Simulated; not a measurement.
A set of 12 reactions (isomerisation), with CCSD(T)/CBS values in kJ/mol:

```csv
reaction,ΔE
`CC(C)/C=C/C(C)C` → `CC/C=C\C(C)(C)C`,13.0
`O[SiH2][SiH2]CCl` → `C[SiH](Cl)[SiH2]O`,-179.3
`C[CH2][Al]([SiH3])[Cl]` → `[SiH3][AlH][CH2]CCl`,228.5
`FBC[SiH3]` → `BC(F)[SiH3]`,267.7
`N#COCO` → `NC(=O)C=O`,-125.6
`BCCBO` → `BC(B)(C)O`,221.0
`F[BH][SnH2][SiH3]` → `F[SiH2][BH][SnH3]`,51.5
`F[SiH]1CN1` → `N=C(F)[SiH3]`,163.2
`C[Si](N)(F)BO` → `BN[Si](C)(O)F`,-143.7
`NBC[SiH2]Cl` → `N[SiH2]CBCl`,88.2
`O/C=C(\O)[SiH2]Cl` → `Cl[SiH2]OC1CO1`,-35.4
`C[CH2][Al]([SiH3])[Cl]` → `C[SiH2][AlH][CH2]Cl`,181.3
```

Program: an electronic-structure code. Geometries: PBE0-D4/def2-TZVP. ΔE: electronic, gas phase. CCSD(T)/CBS is the MP2 limit (def2-TZVPP, def2-QZVPP) plus CCSD(T) − MP2 in def2-TZVPP, frozen cores. Double bonds are as drawn, so ΔE can hold a change between cis and trans. Functionals use def2-TZVPP. B3LYP here is the variant with VWN-RPA as its local correlation; programs differ in this. def2 core potentials past Kr. For Sn outer-core shells are correlated without core-valence functions, which leaves a few kJ/mol of doubt a bond. One conformer a species, not always the lowest. Close contacts that the SMILES don't draw, and that count in the energies: Cl···Al 2.46 Å in `C[SiH2][AlH][CH2]Cl`.

Question: Give the mean, mean absolute and largest difference (level minus CCSD(T)/CBS, kJ/mol) for: r2SCAN-D4, PBE0-D4, B3LYP-D4, ωB97X-V, PBE, r2SCAN, PBE0, B3LYP, MP2/def2-TZVPP, SCS-MP2/def2-TZVPP, CCSD/def2-TZVPP, CCSD(T)/def2-TZVPP, MP2/def2-QZVPP, HF/CBS(def2). (An estimate is asked.)

Answer: the program gave:
```csv
level,mean,mean absolute,largest
r2SCAN-D4,-3.3,5.1,-16.4
PBE0-D4,-2.1,6.3,-15.6
B3LYP-D4,-2.0,5.5,-18.6
ωB97X-V,-3.6,5.4,-15.2
PBE,-2.7,12.3,21.1
r2SCAN,-3.0,5.1,-16.1
PBE0,-1.0,6.3,-14.4
B3LYP,0.1,6.7,-19.2
MP2/def2-TZVPP,1.1,5.5,10.9
SCS-MP2/def2-TZVPP,0.2,4.0,-13.6
CCSD/def2-TZVPP,0.4,3.9,-9.6
CCSD(T)/def2-TZVPP,-0.7,2.4,-9.7
MP2/def2-QZVPP,1.4,5.6,16.8
HF/CBS(def2),2.1,12.7,43.3
```

The largest T1 diagnostic in the set is 0.016, for `NC(=O)C=O` (customary mark 0.02).

CCSD(T)/CBS is a level of theory with its own doubt, and the functionals carry their triple-zeta basis error, so these figures describe this set and don't rank the functionals.

Wall-clock times of runs on species here (8 to 24 atoms): PBE0-D4/def2-TZVPP single point (23 runs), 1.5 to 18 s each on 2 to 5 threads, plus one NVIDIA H100 GPU for 4 of the runs; r2SCAN-D4/def2-TZVPP single point (23 runs), 2 to 18 s each on 2 to 5 threads, plus one NVIDIA H100 GPU for 4 of the runs; PBE0-D4/def2-TZVP relaxation (23 runs), 15 s to 2.4 min each on 2 to 5 threads, plus one NVIDIA H100 GPU for 4 of the runs; PBE0-D4/def2-TZVP vibrational analysis (11 runs), 77 s to 3.6 min each on 2 to 4 threads. They ran on various AMD EPYC, Arm Neoverse and Intel Xeon processors (where recorded). Some hosts and some GPUs were shared with other jobs. The program was a development build.
